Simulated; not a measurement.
`Cc1csc(-c2sc(-c3sc(-c4sc(-c5sc(-c6sc(-c7sc(-c8sc(-c9sc(-c%10sccc%10C)cc9C)cc8C)cc7C)cc6C)cc5C)cc4C)cc3C)cc2C)c1`. The state is a triplet with charge 0. Geometry PBE-D4/def2-SVP, that of the neutral singlet.

```xyz
102

C    -2.318  -17.260    4.153
C    -2.157  -15.912    3.507
C    -1.612  -15.702    2.250
S    -1.583  -14.028    1.812
C    -2.293  -13.551    3.346
C    -2.536  -12.154    3.632
S    -1.559  -10.932    2.848
C    -2.436   -9.622    3.618
C    -2.119   -8.235    3.395
S    -2.932   -7.028    4.374
C    -2.105   -5.703    3.575
C    -2.328   -4.323    3.922
S    -1.467   -3.083    3.025
C    -2.202   -1.790    3.952
C    -1.885   -0.414    3.658
S    -1.287    0.018    2.066
C    -1.138    1.711    2.497
C    -0.673    2.670    1.527
S    -0.828    2.311   -0.181
C    -0.072    3.823   -0.649
C     0.128    4.203   -2.024
S     0.819    5.780   -2.366
C     0.760    5.518   -4.098
C     1.245    6.532   -5.001
S     2.398    7.724   -4.427
C     2.455    8.531   -5.982
C     3.307    9.680   -6.173
S     4.681    9.918   -5.113
C     5.136   11.414   -5.907
C     6.276   12.199   -5.494
S     6.660   13.660   -6.391
C     8.019   14.002   -5.381
C     8.175   13.042   -4.401
C     7.192   12.004   -4.448
C     7.166   10.853   -3.483
C     4.249   11.674   -6.953
C     3.216   10.715   -7.119
C     2.143   10.829   -8.164
C     1.606    7.884   -6.882
C     0.917    6.762   -6.348
C    -0.059    5.941   -7.142
C     0.204    4.266   -4.368
C    -0.156    3.515   -3.218
C    -0.759    2.142   -3.292
C     0.259    4.553    0.497
C    -0.070    3.925    1.725
C     0.229    4.529    3.067
C    -1.537    1.898    3.823
C    -1.958    0.716    4.490
C    -2.408    0.695    5.923
C    -3.057   -2.326    4.917
C    -3.141   -3.744    4.914
C    -4.014   -4.514    5.863
C    -1.241   -6.213    2.603
C    -1.231   -7.626    2.488
C    -0.366   -8.366    1.509
C    -3.423  -10.152    4.454
C    -3.495  -11.569    4.474
C    -4.507  -12.336    5.278
C    -2.542  -14.679    4.125
H    -1.925  -18.069    3.508
H    -3.386  -17.482    4.363
H    -1.781  -17.309    5.124
H    -1.226  -16.455    1.551
H     8.629   14.894   -5.567
H     8.980   13.069   -3.653
H     7.276    9.876   -3.999
H     6.211   10.807   -2.917
H     7.989   10.939   -2.748
H     4.339   12.566   -7.590
H     2.091   11.861   -8.563
H     1.147   10.564   -7.755
H     2.332   10.153   -9.026
H     1.498    8.197   -7.928
H    -0.958    5.687   -6.544
H     0.387    4.981   -7.482
H    -0.388    6.488   -8.046
H     0.094    3.871   -5.385
H    -0.848    1.809   -4.344
H    -0.147    1.390   -2.749
H    -1.774    2.110   -2.841
H     0.750    5.535    0.444
H     0.981    5.336    2.977
H     0.617    3.770    3.777
H    -0.678    4.974    3.531
H    -1.556    2.884    4.304
H    -2.074    1.608    6.453
H    -2.006   -0.186    6.463
H    -3.515    0.652    6.009
H    -3.653   -1.705    5.596
H    -4.543   -3.829    6.552
H    -3.427   -5.229    6.478
H    -4.781   -5.112    5.326
H    -0.613   -5.563    1.976
H     0.180   -7.659    0.855
H     0.387   -9.001    2.022
H    -0.962   -9.042    0.859
H    -4.106   -9.513    5.034
H    -5.364  -11.690    5.552
H    -4.895  -13.209    4.714
H    -4.073  -12.726    6.224
H    -2.953  -14.622    5.141
```

Single mean-field runs in def2-SVP are fitted with def2-universal-jkfit. At PBE0-D4/def2-SVP a singlet of charge 0 lies 1.71 eV below the triplet at the same geometry.

(1) Estimate the α-spin orbital energies around the gap (eV) with PBE-D4/def2-SVP, PBE0-D4/def2-SVP.

Answers

(1) 
```csv
orbital,PBE-D4/def2-SVP,PBE0-D4/def2-SVP
HOMO−5,-5.66,-6.75
HOMO−4,-5.26,-6.28
HOMO−3,-4.84,-5.80
HOMO−2,-4.47,-5.29
HOMO−1,-4.24,-5.01
HOMO,-2.79,-3.24
LUMO,-2.50,-2.10
LUMO+1,-2.14,-1.68
LUMO+2,-1.82,-1.26
LUMO+3,-1.48,-0.83
LUMO+4,-1.24,-0.50
LUMO+5,-1.02,-0.16
β HOMO,-4.34,-5.01
β LUMO,-4.06,-3.87
```

Wall time of the runs with 102 atoms in the input: PBE-D4/def2-SVP single point, 15 s; PBE0-D4/def2-SVP single point, 39 s. They ran on one NVIDIA H100 GPU, with 11 threads of AMD EPYC 7R13. Launch command: `dft run in.yaml --threads 11 --pin off --events-out ev --progress --plain --max-ram 174080MiB --backend cuda --devices 0, --max-vram 75GiB`. Each time covers all that its run computed. The hosts were shared, so the times are rough. The program was a development build.
